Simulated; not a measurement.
Q: Name a neutral molecule of C, F, O, Si and H with size of the dipole moment (ωB97M-V/def2-TZVPP) between 2.25 and 2.55 D and HOMO–LUMO gap (PBE0/def2-TZVPP) between 9.10 and 9.40 eV (PBE0-D4/def2-TZVP geometry).

A: `O[SiH2]OCF` (2.48 D, 9.20 eV); `C[Si]1(F)CCO1` (2.34 D, 9.21 eV); `O[SiH](F)C[SiH3]` (2.29 D, 9.13 eV). Other molecules can fit too; these were computed, each in one conformer that needn't be the lowest.

Wall-clock times of runs on species here: PBE0-D4/def2-TZVP relaxation (3 runs), 12 s to 2.8 min each. They ran on 2 to 4 threads of various AMD EPYC and Arm Neoverse processors, plus one NVIDIA H100 GPU for one of the runs. Shared hosts and GPUs; development build.
